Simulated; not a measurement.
All-electron atom: Bk II in [Rn] 5f9 7s1. Calculated with a radial shooting solver on a logarithmic mesh with Libxc functionals: scalar-relativistic Kohn-Sham, PBEsol, spin-polarised, spherical densities, finite nucleus; open shells are filled with parallel spins first (spin-orbit coupling, left out, can overturn this in heavy ions); Fermi nuclear charge, rms radius 5.82 fm (estimated from 0.836 A^(1/3) + 0.57 fm).

Normalised radial functions P(r) = r R(r), r in bohr:

```
   r/bohr * 6p up, o 5f up, + 7s up (the largest magnitude, 0.973, reaches the edge; | marks zero, & curves that meet)
 0.002163                             &+
 0.002538                             &+
 0.002979                             &+
 0.003468                             o&
 0.004069                             o&
 0.004775                             o&
 0.005604                             o&
 0.006576                             o&
 0.007717                             o+*
 0.009056                             o+*
  0.01063                             o+*
  0.01237                             &  *
  0.01452                             &  *
  0.01704                            +o   *
  0.01999                            +o   *
  0.02346                            +o    *
  0.02754                           + o    *
  0.03231                           + o   *
  0.03792                           + o   *
  0.04415                            +|o *
   0.0518                            +|&
  0.06079                            *+ o
  0.07134                         *   |+ o
  0.08372                        *    | + o
  0.09825                       *     |  +  o
   0.1153                       *     | +     o
   0.1353                         *   |+        o
   0.1575                            +*           o
   0.1848                          +  |   *        o
   0.2169                         +   |       *     o
   0.2545                          +  |        *   o
   0.2987                            +|      *  o
   0.3505                             |&   o
   0.4114                       *   o |   +
   0.4827                 * o         |    +
    0.562             o  *            |   +
   0.6595       o           *         |+
   0.7739   o                      +* |
   0.9082  o                   +      |       *
    1.066   o                 +       |                *
    1.251      o               +      |                      *
    1.468          o               +  |                        *
    1.722              o              |  +                    *
    2.005                 o           |        +          *
    2.353                     o       |             &
    2.761                       o     |        *      +
     3.24                         o   |    *           +
    3.803                           o |  *            +
    4.463                            o|*          +
    5.237                            o*        +
    6.146                             &    +
    7.154                             &  +
    8.396                             &+
    9.853                             &
    11.56                             &
```

6p up: eigenvalue -31.145 eV, 4 radial nodes at r = 0.0554, 0.157, 0.359, 0.803 bohr, <r> = 1.67 bohr, 90 % of the charge inside 2.43 bohr. 5f up: eigenvalue -11.208 eV, 1 radial node at r = 0.392 bohr, <r> = 1.23 bohr, 90 % of the charge inside 1.99 bohr. 7s up: eigenvalue -9.694 eV, 6 radial nodes at r = 0.0139, 0.0581, 0.149, 0.326, 0.684, 1.58 bohr, <r> = 3.56 bohr, 90 % of the charge inside 5.14 bohr.

Timing: the run behind this took 0.38 s of wall time on one thread (processor not recorded).
